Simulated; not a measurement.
Start from `C[SiH2]C1=C(F)C1` and change one atom or group to get `CC1=C(F)C1`.

PBE0-D4/def2-TZVP geometries, multiplicity 1. Each molecule was computed in one conformer, which needn't be the lowest.

```tsv
property	`C[SiH2]C1=C(F)C1`
LUMO energy (PBE/def2-TZVPP) / eV	-1.09
size of the dipole moment (B3LYP/def2-TZVPP) / D	0.75
HOMO–LUMO gap (ωB97M-V/def2-TZVPP) / eV	11.40
LUMO energy (PBE0/def2-TZVPP) / eV	-0.11
ideal-gas entropy at 298 K and 1 bar (rigid rotor, harmonic PBE0-D4/def2-TZVP) / J/(mol·K)	369
zero-point energy (PBE0-D4/def2-TZVP) / kJ/mol	247.6
```

Question: Give the same properties after the change, and the shifts. (An estimate is asked.)

Answer: The calculation gave: 
| property | `CC1=C(F)C1` | shift |
| --- | --- | --- |
| LUMO energy (PBE/def2-TZVPP) / eV | -0.11 | 0.98 |
| size of the dipole moment (B3LYP/def2-TZVPP) / D | 1.72 | 0.97 |
| HOMO–LUMO gap (ωB97M-V/def2-TZVPP) / eV | 11.71 | 0.31 |
| LUMO energy (PBE0/def2-TZVPP) / eV | 0.97 | 1.08 |
| ideal-gas entropy at 298 K and 1 bar (rigid rotor, harmonic PBE0-D4/def2-TZVP) / J/(mol·K) | 307 | -62 |
| zero-point energy (PBE0-D4/def2-TZVP) / kJ/mol | 204.3 | -43.3 |

With PBE0 the HOMO rises by 0.37 eV and the LUMO rises by 1.08 eV, so the gap widens by about 0.71 eV. PBE moves the HOMO by 0.38 eV and ωB97M-V by 0.36 eV. The zero-point energy changes by -43.3 kJ/mol with -9 modes. Dipoles are sizes alone; their direction can turn. Modes under 60 cm⁻¹, often nearly free rotors, make the harmonic entropy too high.

B3LYP here is the variant with VWN-RPA as its local correlation; programs differ in this.

Positive LUMOs are unbound, so they and the gaps depend on the basis.

Wall times of runs on species here (10 to 13 atoms): PBE0-D4/def2-TZVPP single point (2 runs), 3.3 to 4 s each; B97M-V/def2-TZVPP single point (2 runs), 12 to 13 s each; wB97M-V/def2-TZVPP single point (2 runs), 14 to 15 s each; PBE0-D4/def2-TZVP relaxation (2 runs), 28 to 48 s each; PBE0-D4/def2-TZVP vibrational analysis (2 runs), 3.1 to 4 min each. They ran on 2 to 4 threads of Arm Neoverse V1 or Arm Neoverse V2. The hosts were shared, and the program was a development build.
